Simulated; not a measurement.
Gd3+, 61 electrons, occupied as [Xe] 4f7 (the NIST ground configuration).

All-electron calculation, Dirac Kohn-Sham, PBE, spin-unpolarised, spherical densities, finite nucleus; open shells are shared between the two j in proportion to 2j + 1; Fermi nuclear charge, rms radius 5.1569 fm. Program: a radial shooting solver on a logarithmic mesh with Libxc functionals.

Energy parts (eV):
total: -306884.86
kinetic: 334601.74
electron-nucleus: -752307.80
Hartree: 117600.89
exchange-correlation: -6779.69

Orbitals (lengths in bohr, moments of r in powers of bohr; r(90%) holds 90 % of the orbital's charge):
orbital  occ.  eigenvalue (eV)      <r^2>  r(90%)      <r>
1s1/2       2        -50067.56  0.0006550  0.0396  0.02191
2s1/2       2        -8283.911    0.01022   0.144  0.09275
2p1/2       2        -7867.756   0.007417   0.128  0.07746
2p3/2       4        -7171.915   0.008651   0.137  0.08430
3s1/2       2        -1855.899    0.06815   0.358   0.2440
3p1/2       2        -1675.438    0.06348   0.351   0.2336
3p3/2       4        -1532.690    0.07055   0.369   0.2467
3d3/2       4        -1220.922    0.05633   0.341   0.2187
3d5/2       6        -1189.821    0.05830   0.347   0.2228
4s1/2       2        -393.8078     0.3451   0.794   0.5528
4p1/2       2        -323.5260     0.3631   0.822   0.5648
4p3/2       4        -291.7669     0.4017   0.864   0.5943
4d3/2       4        -175.9476     0.4607   0.947   0.6301
4d5/2       6        -170.2060     0.4760   0.962   0.6405
4f5/2       3         -34.0871     0.9235    1.44   0.8457
4f7/2       4         -33.3245     0.9492    1.46   0.8567
5s1/2       2         -74.5657      1.968    1.90    1.324
5p1/2       2         -54.9931      2.442    2.14    1.470
5p3/2       4         -50.4794      2.731    2.26    1.555

The highest occupied level is 4f7/2 at -33.325 eV. The density falls to 0.001 e/bohr^3 at r = 3.25 bohr. For comparison, the ionisation energy in NIST's Atomic Spectra Database is 44.4 eV (semi-empirical). In exact Kohn-Sham theory the highest level is minus the ionisation energy, but local and semilocal functionals leave it too shallow, through self-interaction and a potential that decays too fast; potentials with the right tail come closer. Summed over all electrons, <r^2> = 35.23 bohr^2, which gives a Langevin (diamagnetic) susceptibility term of -27.9 x 10^-6 cm^3/mol.

Beside tabulated values, note that spin-unpolarised runs miss the spin-polarisation part of the exchange energy of open shells.

The calculation behind this needed 0.12 s (wall time) on one thread (processor not recorded).
